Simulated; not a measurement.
Reactions of CH$_{5}$BClN (`NCBCl`).

Program: an electronic-structure code. Geometries: PBE0-D4/def2-TZVP. ΔE: electronic, gas phase. CCSD(T)/CBS adds triple-zeta CCSD(T) − MP2 to the extrapolated MP2 energy (def2 sets, frozen cores). This one scheme is used for every species. Functionals use def2-TZVPP. def2 core potentials past Kr. For Ge, Te outer-core shells are correlated without core-valence functions, which leaves a few kJ/mol of doubt a bond. Scalar relativity is left out up to krypton. One conformer a species, not always the lowest.

| reaction | CCSD(T)/CBS(def2) (kJ/mol) |
| --- | --- |
| `NCBCl` + H₂Te → `NCB[TeH]` + HCl | 25 |
| `NCBCl` + `O=CO` → `NCOC=O` + `BCl` | 54 |
| `NCBCl` + CH₄ → `CBCl` + CH₃NH₂ | 2 |
| `NCBCl` + `CCN` → `CCNCN` + `BCl` | 56 |
| `NCBCl` + H₂O → `OBCl` + CH₃NH₂ | -133 |
| `NCBCl` + CH₃NH₂ → `CNBCN` + HCl | ? |
| `NCBCl` + `[SiH3][GeH2][Cl]` → `[SiH3][GeH]([Cl])[BH]Cl` + CH₃NH₂ | 8 |
| `NCBCl` + H₂S → `SBCl` + CH₃NH₂ | ? |

**Question.** Fill in the missing values. (Best estimate.)

**Answer.** The calculation gave: `NCBCl` + CH₃NH₂ → `CNBCN` + HCl: -41.6 kJ/mol; `NCBCl` + H₂S → `SBCl` + CH₃NH₂: -75.0 kJ/mol.

Largest T1 diagnostic: 0.016, for `O=CO`.

Wall-clock times of runs on species here: PBE0-D4/def2-TZVP vibrational analysis (15 runs), 0.8 s to 3.4 min each. They ran on 2 to 4 threads of various AMD EPYC and Arm Neoverse processors (where recorded). Some shared hosts; development build.
